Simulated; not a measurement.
Species: Ts. Configuration: [Rn] 5f14 6d10 7s2 7p5 (a chosen configuration; the ground configuration is not known).

All-electron calculation, scalar-relativistic Kohn-Sham, PBE, spin-unpolarised, spherical densities, finite nucleus; Fermi nuclear charge, rms radius 6.13 fm (estimated from 0.836 A^(1/3) + 0.57 fm). Program: a radial shooting solver on a logarithmic mesh with Libxc functionals.

Energy parts (eV):
total: -1439173.59
kinetic: 1989037.89
electron-nucleus: -3910463.48
Hartree: 502483.14
exchange-correlation: -20231.14

Orbitals (lengths in bohr, moments of r in powers of bohr; r(90%) holds 90 % of the orbital's charge):
orbital  occ.  eigenvalue (eV)  r(90%)
1s          2        -217276.7  0.0173
2s          2        -45274.11  0.0601
2p          6        -32821.88  0.0647
3s          2        -12277.96   0.147
3p          6        -8977.672   0.166
3d         10        -7161.979   0.159
4s          2        -3598.398   0.303
4p          6        -2532.989   0.348
4d         10        -1843.815   0.367
4f         14        -1228.706   0.358
5s          2        -985.0382   0.582
5p          6        -626.2980   0.685
5d         10        -370.6814   0.780
6s          2        -206.0717    1.15
5f         14        -140.1866   0.930
6p          6        -103.0917    1.45
6d         10         -31.1905    1.97
7s          2         -24.5746    2.67
7p          5          -6.1598    4.24

The highest occupied level is 7p at -6.160 eV. The electron density at the nucleus is 6.518e+07 e/bohr^3 (large components only). Summed over all electrons, <r^2> = 97.56 bohr^2, which gives a Langevin (diamagnetic) susceptibility term of -77.3 x 10^-6 cm^3/mol. The density falls to 0.001 e/bohr^3 at r = 4.85 bohr.

The calculation behind this took 0.25 s of wall time on one thread (processor not recorded).
